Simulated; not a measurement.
All-electron atom: Bk XXXIII in [Kr] 4d10 4f14 5s2 5p3.

All-electron calculation, non-relativistic Kohn-Sham, PBE, spin-polarised, spherical densities, point nucleus; open shells are filled with parallel spins first (spin-orbit coupling, left out, can overturn this in heavy ions); relativity is left out, which matters for an element this heavy. Program: a radial shooting solver on a logarithmic mesh with Libxc functionals.

Energy parts (eV):
total: -779611.56
kinetic: 779501.39
electron-nucleus: -1785741.92
Hartree: 238511.96
exchange-correlation: -11882.99

Orbitals (lengths in bohr, moments of r in powers of bohr):
1s up: occ. 1; eigenvalue (eV) -113095.9; <r> 0.01558
1s down: occ. 1; eigenvalue (eV) -113094.9; <r> 0.01558
2s up: occ. 1; eigenvalue (eV) -20611.76; <r> 0.06507
2s down: occ. 1; eigenvalue (eV) -20611.25; <r> 0.06507
2p up: occ. 3; eigenvalue (eV) -20010.42; <r> 0.05483
2p down: occ. 3; eigenvalue (eV) -20009.54; <r> 0.05483
3s up: occ. 1; eigenvalue (eV) -5970.884; <r> 0.1611
3s down: occ. 1; eigenvalue (eV) -5970.276; <r> 0.1611
3p up: occ. 3; eigenvalue (eV) -5673.837; <r> 0.1525
3p down: occ. 3; eigenvalue (eV) -5673.073; <r> 0.1525
3d up: occ. 5; eigenvalue (eV) -5119.971; <r> 0.1318
3d down: occ. 5; eigenvalue (eV) -5119.226; <r> 0.1318
4s up: occ. 1; eigenvalue (eV) -2202.361; <r> 0.3375
4s down: occ. 1; eigenvalue (eV) -2201.027; <r> 0.3373
4p up: occ. 3; eigenvalue (eV) -2062.065; <r> 0.3354
4p down: occ. 3; eigenvalue (eV) -2060.633; <r> 0.3352
4d up: occ. 5; eigenvalue (eV) -1800.351; <r> 0.3281
4d down: occ. 5; eigenvalue (eV) -1798.874; <r> 0.3278
4f up: occ. 7; eigenvalue (eV) -1437.080; <r> 0.3078
4f down: occ. 7; eigenvalue (eV) -1435.662; <r> 0.3074
5s up: occ. 1; eigenvalue (eV) -1094.409; <r> 0.6282
5s down: occ. 1; eigenvalue (eV) -1086.172; <r> 0.6280
5p up: occ. 3; eigenvalue (eV) -1032.008; <r> 0.6385
5p down: occ. 0; eigenvalue (eV) -1023.801; <r> 0.6386

The highest occupied level is 5p up at -1032.0 eV. Spin moment in Bohr magnetons: 3.

The run behind this took 0.21 s (wall time) on one thread (processor not recorded).
